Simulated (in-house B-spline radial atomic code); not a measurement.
Bk: [Rn] (5f5/2)6 (5f7/2)2 7s2 11s1 (an excited or competing configuration)

All numbers are computed (Dirac-Hartree-Fock, average of the jj configuration; Fermi nucleus of rms radius 5.81532 fm) with a B-spline radial code for spherical atoms, not measured.

Z_r = [3n² - l(l+1)]/(2<r>); Z_e = n√(-2ε); the last column is Slater's effective charge. Values are occupation-weighted means over j. An effective charge above Z reflects the relativistic contraction of the inner shells.

```json
{"shell": "1s", "electrons": "2", "ε (eV)": "-132570", "<r> (bohr)": "0.0126", "Z_r": "119.03", "Z_e": "98.71", "Slater": "96.70"}
{"shell": "2s", "electrons": "2", "ε (eV)": "-25478", "<r> (bohr)": "0.05201", "Z_r": "115.37", "Z_e": "86.55", "Slater": "92.85"}
{"shell": "2p", "electrons": "6", "ε (eV)": "-21255", "<r> (bohr)": "0.0491", "Z_r": "101.84", "Z_e": "79.05", "Slater": "92.85"}
{"shell": "3s", "electrons": "2", "ε (eV)": "-6638.1", "<r> (bohr)": "0.1356", "Z_r": "99.52", "Z_e": "66.26", "Slater": "85.75"}
{"shell": "3p", "electrons": "6", "ε (eV)": "-5446.6", "<r> (bohr)": "0.1401", "Z_r": "89.22", "Z_e": "60.02", "Slater": "85.75"}
{"shell": "3d", "electrons": "10", "ε (eV)": "-4285.5", "<r> (bohr)": "0.1296", "Z_r": "81.03", "Z_e": "53.24", "Slater": "75.85"}
{"shell": "4s", "electrons": "2", "ε (eV)": "-1799", "<r> (bohr)": "0.2934", "Z_r": "81.79", "Z_e": "46.00", "Slater": "69.25"}
{"shell": "4p", "electrons": "6", "ε (eV)": "-1399.1", "<r> (bohr)": "0.3154", "Z_r": "72.93", "Z_e": "40.56", "Slater": "69.25"}
{"shell": "4d", "electrons": "10", "ε (eV)": "-961.94", "<r> (bohr)": "0.3289", "Z_r": "63.85", "Z_e": "33.63", "Slater": "57.85"}
{"shell": "4f", "electrons": "14", "ε (eV)": "-539.71", "<r> (bohr)": "0.3213", "Z_r": "56.02", "Z_e": "25.19", "Slater": "46.45"}
{"shell": "5s", "electrons": "2", "ε (eV)": "-433.07", "<r> (bohr)": "0.6058", "Z_r": "61.90", "Z_e": "28.21", "Slater": "39.35"}
{"shell": "5p", "electrons": "6", "ε (eV)": "-302.02", "<r> (bohr)": "0.6777", "Z_r": "53.86", "Z_e": "23.56", "Slater": "39.35"}
{"shell": "5d", "electrons": "10", "ε (eV)": "-151.34", "<r> (bohr)": "0.7934", "Z_r": "43.48", "Z_e": "16.68", "Slater": "25.85"}
{"shell": "6s", "electrons": "2", "ε (eV)": "-76.403", "<r> (bohr)": "1.337", "Z_r": "40.39", "Z_e": "14.22", "Slater": "12.45"}
{"shell": "6p", "electrons": "6", "ε (eV)": "-41.42", "<r> (bohr)": "1.641", "Z_r": "32.30", "Z_e": "10.47", "Slater": "12.45"}
{"shell": "5f", "electrons": "8", "ε (eV)": "-22.66", "<r> (bohr)": "1.147", "Z_r": "27.46", "Z_e": "6.45", "Slater": "16.55"}
{"shell": "7s", "electrons": "2", "ε (eV)": "-11.508", "<r> (bohr)": "3.601", "Z_r": "20.41", "Z_e": "6.44", "Slater": "3.85"}
{"shell": "11s", "electrons": "1", "ε (eV)": "-0.43373", "<r> (bohr)": "47.24", "Z_r": "3.84", "Z_e": "1.96", "Slater": "1.00"}
```

The least bound orbital is 11s1/2 at -0.4337 eV, and it is also the most diffuse (<r> = 47.24 bohr). The part-filled 5f shell lies below the filled 7s shell in orbital energy.

For the 1s electron the small component carries 14.4 % of the norm, the zero-frequency Breit interaction raises the level by 616.2 eV, self-energy by 435.9 eV, and vacuum polarisation lowers it by 117.9 eV.

Timing: the run behind this took 10 s of wall time on one thread (processor not recorded).
